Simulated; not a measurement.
The numbers below are computed, except where a source is named.
Species: Sr III. Configuration: [Kr]. Level of theory: Dirac Kohn-Sham, PBEsol, spin-unpolarised, spherical densities, finite nucleus; Fermi nuclear charge, rms radius 4.224 fm (a radial shooting solver on a logarithmic mesh with Libxc functionals).

Spin-orbit splittings of the eigenvalues, e(l+1/2) - e(l-1/2), with zeta = 2 splitting/(2l+1) and mean radii in bohr:

shell,occ.,splitting (eV),zeta (eV),<r> j=l-1/2,<r> j=l+1/2
2p,6,68.33,45.56,0.1475,0.1517
3p,6,10.49,6.991,0.4916,0.5021
3d,10,1.831,0.7323,0.4962,0.4999
4p,6,1.190,0.7935,1.526,1.558
4d,0,0.08622,0.03449,2.409,2.424

The run behind this needed 0.15 s of wall time on one thread (processor not recorded).
